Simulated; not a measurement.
All-electron atom: C III in [He] 2s2. All-electron calculation, scalar-relativistic Kohn-Sham, PBEsol, spin-polarised, spherical densities, finite nucleus; Fermi nuclear charge, rms radius 2.4702 fm. Program: a radial shooting solver on a logarithmic mesh with Libxc functionals.

Unscreened Slater integrals over Kohn-Sham orbitals (cm^-1). They are taken over the spin-up orbitals. Empty in this configuration: 2p.

| integral | value |
|---|---|
| F0(2s,2s) | 145520 |
| F0(2s,1s) | 203940 |
| G0(2s,1s) | 16391 |
| F0(2s,2p) | 147700 |
| G1(2s,2p) | 90816 |
| F0(1s,1s) | 764960 |
| F0(1s,2p) | 210360 |
| G1(1s,2p) | 25046 |
| F0(2p,2p) | 151330 |
| F2(2p,2p) | 71056 |

The calculation behind this needed 0.06 s on one thread (processor not recorded).
